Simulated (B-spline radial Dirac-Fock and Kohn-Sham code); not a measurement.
## The K-LL Auger spectrum of Cf³⁹⁺

System: Cf³⁹⁺, [Kr] 4d10 4f13.

Level of theory: Dirac-Fock (average of configuration) total-energy differences with a finite nucleus, the Breit interaction including its frequency dependence, and self-energy and vacuum-polarisation corrections; a radial atomic solver. The two-hole levels come from diagonalising the Coulomb interaction among the jj configurations; intensities are independent-particle Coulomb rates. Kinetic energies are from the vacuum level. Correlation and solid-state effects are left out. Open outer shells are spectators and are not coupled to the holes. The rates lack the Breit term, which in heavy atoms raises K-L1L1 and K-L1L2. Labels follow the leading weight; the literature often keeps the label of the LS limit.

```tsv
kinetic energy (eV)	J	leading jj holes (weight)	leading LS term (weight)
81108.9	0	L1L1 (1.00)	¹S0 (1.00)
82014.3	1	L1L2 (1.00)	³P1 (0.65)
82073.0	0	L1L2 (1.00)	³P0 (1.00)
82805.1	0	L2L2 (1.00)	³P0 (0.66)
87213.8	1	L1L3 (1.00)	¹P1 (0.65)
87333.5	2	L1L3 (1.00)	³P2 (1.00)
88111.8	2	L2L3 (1.00)	¹D2 (0.67)
88145.9	1	L2L3 (1.00)	³P1 (1.00)
93307.4	0	L3L3 (1.00)	¹S0 (0.66)
93378.4	2	L3L3 (1.00)	³P2 (0.67)
```

The intensity is shared as follows: 88111.8 eV 28.4 %, 82014.3 eV 25.5 %, 81108.9 eV 17.4 %, 87213.8 eV 9.9 %, 93378.4 eV 7.5 %, 82073.0 eV 5.0 %, 87333.5 eV 3.2 %, 82805.1 eV 2.3 %, 93307.4 eV 0.7 %, 88145.9 eV 0.2 %.

The strongest line, by its leading LS label ¹D2, lies at 88111.8 eV. The mean weight of the leading component is 1.00 in jj and 0.80 in LS coupling, so jj labels describe these levels better.

Values without a named source are computed, but for edge energies of neutral atoms, which are taken from tables.
